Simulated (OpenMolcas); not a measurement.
How methods differ on C2H5FNSi (SMILES C=C[Si](N)F)

The species is C2H5FNSi (10 atoms), meant as a doublet with charge 0. As SMILES, `C=C[Si](N)F`. The shape is that of a PBE0-D4/def2-TZVP optimisation. This is one conformer, not always the lowest.

```xyz
10

C    -0.7383    1.1812   -0.9419
C    -0.6742   -0.1504   -0.9170
Si    0.6660   -1.0766   -0.0462
N     1.1603   -0.1870    1.3167
F     0.0867   -2.5443    0.2863
H    -1.5125    1.7116   -1.4891
H    -0.0139    1.7954   -0.4146
H    -1.4083   -0.7215   -1.4822
H     2.0166   -0.3825    1.8061
H     0.5009    0.3229    1.8849
```

Quantity: the dipole moment, in D. The values are calculated.

```
                                level           kind     program  value (D)
     UHF/6-31G* (spherical functions)   Hartree–Fock  OpenMolcas       2.19
  USVWN5/6-31G* (spherical functions)            LDA  OpenMolcas       2.14
U-revPBE/6-31G* (spherical functions)            GGA  OpenMolcas       2.03
    UPBE/6-31G* (spherical functions)            GGA  OpenMolcas       2.06
   UTPSS/6-31G* (spherical functions)       meta-GGA  OpenMolcas       2.05
  UB3LYP/6-31G* (spherical functions)  global hybrid  OpenMolcas       2.09
  UBHLYP/6-31G* (spherical functions)  global hybrid  OpenMolcas       2.16
   UPBE0/6-31G* (spherical functions)  global hybrid  OpenMolcas       2.13
```

The values span 2.03 to 2.19 D. Spin contamination of the reference (⟨S²⟩ at least 0.1 too high) touches UHF/6-31G*. Magnitudes only.

Cost: 8 timed runs behind this (inputs of 10 atoms) took 21 s to 1.7 min of wall time each (median 68 s), on one thread of AMD EPYC 7R43 (Zen 3). Launch command of the longest: `pymolcas run.input > run.log`. The hosts were shared, so the times are rough.
